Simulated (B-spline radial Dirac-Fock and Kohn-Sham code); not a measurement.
Es⁸²⁺: scattering cross sections and density moments

System: Es⁸²⁺, configuration [Ne] 3s2 3p5.

The run's input, task.json:

```json
{"items": [{
  "Z": 99,
  "q": 82,
  "cfg": [[1, 0, 2], [2, 0, 2], [2, 1, 6], [3, 0, 2], [3, 1, 5]],
  "A": 252,
  "rrms": 5.8505,
  "do": ["scatter"],
  "s": [0.0, 0.05, 0.1, 0.15, 0.2, 0.25, 0.3, 0.35, 0.4, 0.45, 0.5, 0.6, 0.7, 0.8, 0.9, 1.0, 1.1, 1.2, 1.4, 1.6, 1.8, 2.0, 2.5, 3.0, 3.5, 4.0, 5.0, 6.0],
  "pz": [0, 0.1, 0.14, 0.21, 0.3, 0.44, 0.63, 0.92, 1.3, 1.9, 2.8, 4.0, 5.8, 8.4, 12.0, 18.0, 25.0, 37.0, 53.0, 77.0, 110.0],
  "hv_scatter": [2000, 5000, 8047.8, 10000, 50000, 100000, 200000, 500000]
}]}
```

Run with: `python xray_run.py task.json out`

Level of theory: Dirac-Fock orbitals of the configuration average with a finite nucleus; a radial atomic solver.

- Sum of ⟨r⟩: 1.289 bohr
- Sum of ⟨r²⟩: 0.1524 bohr²
- Sum of ⟨1/r⟩: 614.29 per bohr
- Langevin diamagnetic susceptibility: -0.121 × 10⁻⁶ cm³/mol
- Lamb shielding (α²/3)Σ⟨1/r⟩: 10900 ppm

Coherent scattering is the Thomson cross section weighted by f₀², without anomalous dispersion; incoherent scattering is Klein-Nishina weighted by S. The Lamb formula is the non-relativistic shielding expression. Electron correlation is left out. A dash stands where the photon energy is too low for the impulse approximation behind that column.

```
hν (keV)  coherent (b)  incoherent (b)  incoherent per electron (b)
       2         191.9               –                            –
       5         190.2               –                            –
  8.0478         187.0               –                            –
      10         184.3               –                            –
      50         94.00               –                            –
     100         44.51           4.276                        0.252
     200         16.54           4.896                        0.288
     500         3.635           4.321                        0.254
```

Incoherent scattering overtakes coherent scattering between 200 and 500 keV.

Values without a named source are computed, but for edge energies of neutral atoms, which are taken from tables.
